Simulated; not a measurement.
Results of a calculation; reference values are marked as such.
The nuclear charge of the radium ion Ra2+ is varied continuously with 86 electrons held in [Rn]. Code: a radial shooting solver on a logarithmic mesh with Libxc functionals. Model: scalar-relativistic Kohn-Sham, BLYP, spin-polarised, spherical densities, point nucleus. By the Hellmann-Feynman theorem dE/dZ = E(electron-nucleus)/Z, the electronic potential at the nucleus. The scalar-relativistic energy here is not variational (the density holds large components alone), so the two differ by a part that grows with Z.

Z,E (hartree),E(electron-nucleus)/Z (hartree),HOMO,e(HOMO) (eV),<r> HOMO (bohr)
87,-24259.6151,-700.514,6p,-17.221,2.244
87.1,-24330.5394,-701.820,6p,-18.279,2.224
87.2,-24401.5981,-703.126,6p,-19.351,2.204
87.3,-24472.7914,-704.434,6p,-20.439,2.185
87.4,-24544.1194,-705.743,6p,-21.542,2.167
87.5,-24615.5824,-707.053,6p,-22.658,2.149
87.6,-24687.1804,-708.364,6p,-23.789,2.131
87.7,-24758.9136,-709.677,6p,-24.934,2.114
87.8,-24830.7821,-710.992,6p,-26.093,2.098
87.9,-24902.7861,-712.308,6p,-27.265,2.082
88,-24974.9258,-713.625,6p,-28.451,2.066
88.1,-25047.2014,-714.943,6p,-29.650,2.051
88.2,-25119.6128,-716.263,6p,-30.863,2.036
88.3,-25192.1605,-717.585,6p,-32.088,2.021
88.4,-25264.8444,-718.908,6p,-33.327,2.007
88.5,-25337.6648,-720.232,6p,-34.578,1.993
88.6,-25410.6219,-721.558,6p,-35.842,1.979
88.7,-25483.7157,-722.885,6p,-37.119,1.965
88.8,-25556.9465,-724.214,6p,-38.408,1.952
88.9,-25630.3145,-725.544,6p,-39.709,1.939
89,-25703.8197,-726.876,6p,-41.023,1.927

The central difference of E at Z = 88 is -722.076 hartree, to compare with the third column; the second derivative is -13.6 hartree.

Cost: 21 timed runs behind this needed 0.35 to 0.45 s of wall time each (median 0.41 s), on one thread (processor not recorded).
